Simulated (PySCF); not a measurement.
Molecule: SMILES CC(C)(C)[N+](=O)[O-], C4H9NO2.

Structure with atom numbers: `[CH3:1][C:2]([CH3:3])([CH3:4])[N+:5](=[O:6])[O-:7]`. Hydrogens are named by the atom that carries them.

Geometry PBE0-D3(BJ)/def2-SVP throughout; GIAO in PySCF, gas phase, one conformer, non-relativistic; equivalent atoms averaged; basis pcSseg-1.

Task: How do the shifts δ (against TMS, NH3, H2O at the same level) depend on the functional? (ppm; last column core-seconds on 1 thread of an Intel Xeon 6975P-C, shared host; the GGAs took longer than the global hybrids here, which isn't the general rule, and the cause wasn't traced)

Result: 
| functional | kind | C2 | C1/C3/C4 | N5 | O6/O7 | H(C1)/H(C3)/H(C4) | core-s |
| --- | --- | --- | --- | --- | --- | --- | --- |
| BP86 | GGA | 84.4 | 30.5 | 409.7 | 632.1 | 1.51 | 19 |
| OPBE | GGA | 78.7 | 28.4 | 385.6 | 611.8 | 1.47 | 20 |
| B97-D | GGA | 82.9 | 29.9 | 402.6 | 623.4 | 1.52 | 19 |
| mPW1PW91 | global hybrid | 82.8 | 29.3 | 434.3 | 653.8 | 1.49 | 12 |
| wB97X-D | range-separated hybrid | 83.2 | 29.4 | 438.2 | 652.9 | 1.48 | 15 |
| LC-wPBE | range-separated hybrid | 82.0 | 28.4 | 436.1 | 647.3 | 1.46 | 23 |

Task: Which nucleus moves most, in ppm?

Result: N5 (nitrogen bonded to C, 2 O): from 385.6 ppm with OPBE to 438.2 ppm with wB97X-D. The smallest spread is 0.06 ppm, at H(C1)/H(C3)/H(C4). Proton shifts span only some 12 ppm, so a few tenths of a ppm matter as much there as several ppm in carbon.
